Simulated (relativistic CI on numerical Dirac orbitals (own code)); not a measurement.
What each ingredient does to the levels of Bk56+

Base calculation: Dirac-Coulomb-Breit CI, orbitals from a KLI potential per configuration, model QED (radiative potential, 1s self-energy scaled to tabulated hydrogen-like ionisation energies), unscaled Slater integrals.

Configuration list (outside the closed core [Ar] 3d10): 4s2.4p6.4d5, 4s2.4p6.4d4.4f, 4s2.4p5.4d6, 4s.4p6.4d5.4f, 4p6.4d7, 4p5.4d8, 4s2.4p6.4d3.5s2, 4s2.4p6.4d2.4f.5s2, 4s.4p6.4d3.4f.5s2. Double excitations out of closed p, d and f shells are left out; levels of such configurations are missing from the list, as are those of other unlisted configurations, and high levels can miss mixing partners.

Variants: (1) QED terms removed. Shifts of the energy above 4s2.4p6.4d5 2D_5/2, in cm⁻¹, for the lowest level and the first level of each name with at least 55 % of one term (blank where a level changes its place among those of its configuration and J or its character, or is not in the variant):

| Level | Base | Δ(1) |
| --- | --- | --- |
| 4s2.4p6.4d5 2D_5/2 | 0 | 0 |
| 4s2.4p6.4d5 2D_3/2 | 762770 | -1312 |
| 4s2.4p6.4d5 4G_9/2 | 1189523 | -2576 |
| 4s2.4p6.4d5 2I_13/2 | 1209262 | -2578 |
| 4s2.4p6.4d5 4D_1/2 | 1211176 | -2580 |
| 4s2.4p6.4d5 2G_7/2 | 1264759 | -2578 |
| 4s2.4p6.4d5 4F_5/2 | 1270839 | -2575 |
| 4s2.4p6.4d5 2P_3/2 | 1418887 | -2572 |

At this charge energies of transitions that change n are usually good to better than 1 %, and those within a shell (Δn = 0) to a few per cent.

Ionisation energy from the two ground configurations alone: base 3469.68 eV. The NIST ASD value (theoretical) is 3469 eV.

LS names give the leading component of a level, which can be under half, so a name can repeat, a term be missing and a line seem to break the LS rules.

Timing: of two timed runs behind this, the shorter needed 0.69 s of wall time and the longer 0.83 s, on one thread of Intel Xeon 6975P-C (Granite Rapids). The hosts were shared with other jobs.
